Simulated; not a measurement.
`CBC[SeH]` + `C=NC` → `C=NC[SeH]` + `CBC`  (formal exchange of groups at the Se–C bond)

Program: an electronic-structure code. Geometries: PBE0-D4/def2-TZVP. ΔE: electronic, gas phase. CBS: MP2 limit from def2 TZ/QZ plus the TZ coupled-cluster correction, frozen cores. DFT in def2-TZVPP. HSE06 is defined as in plane-wave codes. For Se outer-core shells are correlated without core-valence functions, which leaves a few kJ/mol of doubt a bond. Scalar relativity is left out up to krypton. Each species was taken in one conformer, which may not be the lowest. Close contacts that the SMILES don't draw, and that count in the energies: Se···B 2.35 Å in `CBC[SeH]`.

```tsv
species	HSE06 energy (Eh)
`CBC[SeH]`	-2506.44023
`C=NC`	-133.81899
`C=NC[SeH]`	-2535.08948
`CBC`	-105.16082
```

(1) Work out ΔE.

Largest T1 diagnostic among the species: 0.011.

## Answers

(1) ΔE = (-2535.08948) + (-105.16082) − (-2506.44023) − (-133.81899) = 0.00892 Eh = +23.4 kJ/mol. CCSD(T)/CBS gives +22.8 kJ/mol.

In def2-TZVPP, CCSD(T) changes the Hartree–Fock value by +24.1 kJ/mol (the triples alone add +4.0 kJ/mol) and MP2 changes it by +26.7 kJ/mol. The D4 term adds +3.2 kJ/mol with B3LYP and +1.5 kJ/mol with PBE0; it sums over pairs of atoms, weighted by their polarisabilities, and B3LYP, whose exchange is more repulsive, gets the larger term. Leaving LDA and LC-ωPBE aside and taking each functional with its dispersion term where it has one, the values, not all of them listed here, spread over 13.7 kJ/mol, from CAM-B3LYP-D4 to revPBE-D4. LDA lies +5.9 kJ/mol from PBE without D4.

B3LYP here is the variant with VWN-RPA as its local correlation; programs differ in this.

Wall-clock times of runs on species here (8 to 11 atoms): revPBE-D4/def2-TZVPP single point (4 runs), 1.4 to 2.7 s each; PBE0-D4/def2-TZVPP single point (4 runs), 1.8 to 3 s each; B3LYP-D4/def2-TZVPP single point (4 runs), 2.5 to 4.4 s each; PBE0-D4/def2-TZVP vibrational analysis (4 runs), 58 s to 2 min each. They ran on 2 to 4 threads of Arm Neoverse V2 (where recorded). Some hosts were shared, so the times are rough. The program was a development build.
